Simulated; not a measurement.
All-electron atom: U III in [Hg] 5f5 6p5 (not the ground configuration).

All-electron calculation, Dirac Kohn-Sham, revPBE, spin-unpolarised, spherical densities, point nucleus; open shells fill j = l - 1/2 first. Program: a radial shooting solver on a logarithmic mesh with Libxc functionals.

Energy parts (hartree):
part                       energy
total                 -28082.1371
kinetic                34467.0212
electron-nucleus      -72519.7436
Hartree                10449.8245
exchange-correlation    -479.2393

Orbitals (lengths in bohr, moments of r in powers of bohr; <r^-3> diverges for s and p1/2):
orbital	occ.	eigenvalue (hartree)	<r>	<r^4>	<r^-3>	<r^2>
1s1/2	2	-4257.240	0.01364	1.953e-07	-	0.0002613
2s1/2	2	-795.2410	0.05648	0.00002652	-	0.003852
2p1/2	2	-766.5740	0.04576	0.00001520	-	0.002656
2p3/2	4	-625.8309	0.05599	0.00002872	35330	0.003822
3s1/2	2	-200.8917	0.1471	0.0009439	-	0.02492
3p1/2	2	-187.9189	0.1382	0.0008017	-	0.02240
3p3/2	4	-155.4874	0.1566	0.001275	8762	0.02853
3d3/2	4	-135.0567	0.1351	0.0008071	1559	0.02141
3d5/2	6	-128.4809	0.1405	0.0009217	1200	0.02304
4s1/2	2	-51.35959	0.3199	0.01918	-	0.1157
4p1/2	2	-45.52449	0.3183	0.01956	-	0.1155
4p3/2	4	-37.07149	0.3548	0.02983	2310	0.1430
4d3/2	4	-27.81112	0.3516	0.03136	385.4	0.1425
4d5/2	6	-26.25745	0.3626	0.03524	288.7	0.1513
4f5/2	6	-14.08919	0.3521	0.03779	71.13	0.1453
4f7/2	8	-13.68458	0.3575	0.04001	66.57	0.1497
5s1/2	2	-11.58287	0.6683	0.3501	-	0.4994
5p1/2	2	-9.32590	0.6959	0.4232	-	0.5440
5p3/2	4	-7.33679	0.7758	0.6545	540.7	0.6757
5d3/2	4	-4.05208	0.8729	1.143	73.86	0.8664
5d5/2	6	-3.75989	0.9019	1.306	54.46	0.9251
6s1/2	2	-2.09386	1.497	9.021	-	2.503
6p1/2	2	-1.46218	1.682	15.02	-	3.179
6p3/2	3	-1.15569	1.922	25.77	79.73	4.152
5f5/2	5	-0.46574	1.580	24.40	5.005	3.167
5f7/2	0	-0.43924	1.641	29.19	4.479	3.436

The highest occupied level is 5f5/2 at -12.673 eV. Summed over all electrons, <r^2> = 58.50 bohr^2, which gives a Langevin (diamagnetic) susceptibility term of -46.3 x 10^-6 cm^3/mol.

The calculation behind this took 0.31 s of wall time on one thread (processor not recorded).
